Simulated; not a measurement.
A nudged elastic band was laid between two geometries of CH₂BOSe (6 atoms, charge 1, multiplicity 1).

All numbers below come from RKS B3LYP-D4/def2-SVP.

```json
{
 "movable images": "7",
 "climbing image": "yes",
 "spring": "5.0 eV/Å²",
 "optimiser": "quadratic models (default)",
 "start path": "IDPP",
 "force threshold": "0.05 eV/Å",
 "iteration limit": "49",
 "end points": "relaxed"
}
```

Initial state:

```xyz
6
Properties=species:S:1:pos:R:3
B -0.481 1.077 -0.228
Se 0.549 -0.371 -1.165
C 0.657 -1.460 0.292
O 0.745 -2.161 1.171
H -0.703 1.970 -0.990
H -0.767 0.944 0.921
```

Final state:

```xyz
6
Properties=species:S:1:pos:R:3
B -0.482 1.077 -0.229
Se 0.545 -0.373 -1.165
C 0.658 -1.459 0.294
O 0.750 -2.159 1.173
H -0.764 0.948 0.921
H -0.706 1.967 -0.993
```

(1) Which bonds break or form, and what moves?

(2) What energy profile does the band end with?

(3) What is the geometry of the highest image?

(4) What are the harmonic wavenumbers there?

The band took 6 iterations and of the order of 2.3 core-minutes.

Answers

(1) No bond is made or broken. The dihedral H6–B1–Se2–C3 goes from 0 to -180°. The two ends are copies of one structure, up to a mirror image or an exchange of like atoms.

(2) The run converged. The highest image is number 4 of 0 to 8, 0.55 eV above the ends, which have the same energy within 2 meV. A vibrational analysis at the climbing image gives one clearly imaginary mode, 358i cm⁻¹: a first-order saddle point. Limits of this set-up: the dipole of an ion depends on the origin.

```tsv
image	path coordinate (Å)	energy (eV)	dihedral H6–B1–Se2–C3 (°)
0	0.00	0.00	0
1	0.48	0.07	-21
2	0.95	0.26	-44
3	1.43	0.46	-68
4	1.90	0.55	-91
5	2.38	0.46	-115
6	2.85	0.26	-138
7	3.33	0.07	-159
8	3.80	0.00	-180
```

(3) 
```xyz
6
Properties=species:S:1:pos:R:3
B -0.829 0.910 -0.156
Se -0.198 -0.966 -1.019
C 1.081 -1.194 0.200
O 1.911 -1.386 0.949
H -0.275 1.852 -0.631
H -1.690 0.783 0.657
```

(4) 358i, 125, 408, 438, 464, 573, 721, 951, 1096, 2231, 2657, 2852 cm⁻¹.

Time of the run: 2.3 min on 1 thread of Arm Neoverse V2 (shared host), peak memory 0.17 GiB.
